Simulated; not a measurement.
Consider the formal exchange of groups at a Ti–S bond: `[F][Ti]([F])([F])[SH]` + `CCOCN` → `CC[O][Ti]([F])([F])[F]` + `NCS`.

Computed with an electronic-structure code on PBE0-D4/def2-TZVP structures; ΔE is electronic, products minus reactants. CCSD(T)/CBS adds triple-zeta CCSD(T) − MP2 to the extrapolated MP2 energy (def2 sets, frozen cores). Functionals use def2-TZVPP. B3LYP here is the variant with VWN-RPA as its local correlation; programs differ in this. For Ti outer-core shells are correlated without core-valence functions, which leaves a few kJ/mol of doubt a bond. Scalar relativity is left out up to krypton. One conformer a species, not always the lowest.

```tsv
level	ΔE (kJ/mol)	difference from CCSD(T)/CBS
r2SCAN-D4	-42.9	11.3
PBE0-D4	-45.7	8.5
B3LYP-D4	-50.9	3.3
ωB97X-V	-50.6	3.6
ωB97M-V	-48.4	5.8
r2SCAN	-42.7	11.5
PBE0	-45.0	9.2
B3LYP	-49.5	4.7
HF/def2-TZVPP	-54.7	-0.5
SCS-MP2/def2-TZVPP	-56.1	-1.9
HF/def2-QZVPP	-55.0	-0.8
MP2/def2-QZVPP	-56.7	-2.5
SCS-MP2/def2-QZVPP	-57.6	-3.4
HF/CBS(def2)	-55.0	-0.8
MP2/CBS(def2)	-57.7	-3.5
CCSD/CBS(def2)	-57.2	-3.0
CCSD(T)/CBS	-54.2	0
```

Largest T1 diagnostic among the species: 0.025, so the coupled-cluster value is less sure than usual.

CCSD(T)/CBS has its own doubt, a few kJ/mol and more with outer-core shells, so smaller differences from it don't rank the levels.

Wall-clock times of runs on species here: PBE0-D4/def2-TZVP vibrational analysis (3 runs), 53 s to 2.6 min each. They ran on 2 to 4 threads of various AMD EPYC, Arm Neoverse and Intel Xeon processors, plus one NVIDIA H100 GPU for one of the runs. Shared hosts and GPUs; development build.
